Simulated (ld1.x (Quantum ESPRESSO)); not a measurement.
u(r) = r·R(r): atom against pseudo-atom (Am)

Columns: radius, all-electron u(r) and pseudo u(r) of the 7s shell (level -3.88 eV) of americium in the configuration [Xe] 4f14 5d10 6s2 5f7 6p6 6d0 7s2 7p0; PBE, scalar-relativistic, RRKJ scheme, ld1.x (Quantum ESPRESSO) 7.5.

```
r (bohr)  all-electron  pseudo
   0.178       -0.0540  0.0116
   0.355        0.0304  0.0238
   0.533        0.1605  0.0372
   0.710        0.0026  0.0523
   0.888       -0.1778  0.0701
   1.065       -0.2564  0.0912
   1.243       -0.2361  0.1168
   1.420       -0.1531  0.1474
   1.598       -0.0402  0.1841
   1.775        0.0783  0.2271
   1.953        0.1901  0.2764
   2.130        0.2874  0.3299
   2.308        0.3686  0.3852
   2.485        0.4330  0.4375
   2.662        0.4821  0.4827
   2.840        0.5179  0.5179
   3.018        0.5419  0.5419
   3.195        0.5560  0.5560
   3.373        0.5619  0.5619
   3.550        0.5610  0.5610
   3.728        0.5545  0.5545
   3.905        0.5435  0.5435
   4.083        0.5287  0.5287
   4.260        0.5112  0.5112
   4.438        0.4914  0.4914
   4.615        0.4701  0.4701
```

**Question.** How many radial nodes do the two functions have?

**Answer.** The all-electron 7s function has n − l − 1 = 6 (the table is too coarse to show those close to the nucleus); the pseudo-wave has 0, since the states of the same l below it are removed with the core.

**Question.** At about which radius was the pseudo-wave matched?

**Answer.** 3.00 bohr, where the columns begin to agree (steps of 0.18 bohr).

**Question.** Is the pseudo-wave norm-conserving?

**Answer.** Yes: the RRKJ scheme keeps the norm inside the radius equal to the all-electron one, which fixes the energy derivative of the logarithmic derivative at the level.

The calculation behind this took 3.1 s of wall time on one thread (processor not recorded).
